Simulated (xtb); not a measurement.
The xtb input:
```
$ xtb mol.xyz --gfn 2 --opt vtight --json

# file mol.xyz
9

C      0.61193598    -0.73536052    -0.17796138
C     -0.69991763    -0.54486326    -0.15759553
C     -1.28319855     0.69233275     0.11142362
Se     0.23956573     1.90630218     0.44947238
C      1.35498846     0.35636077     0.15868229
H      1.06852298    -1.68391555    -0.33308812
H     -1.40830888    -1.41085833    -0.37991301
H     -2.33977005     0.91787163     0.07894117
H      2.46220039     0.42131316     0.17136868
```

What is the computed total energy at the end of the optimisation (GFN2-xTB in xtb)?

-13.735070 Ha

Give the dipole moment at the level GFN2-xTB.

0.94 D

What HOMO-LUMO gap does GFN2-xTB give?

3.74 eV
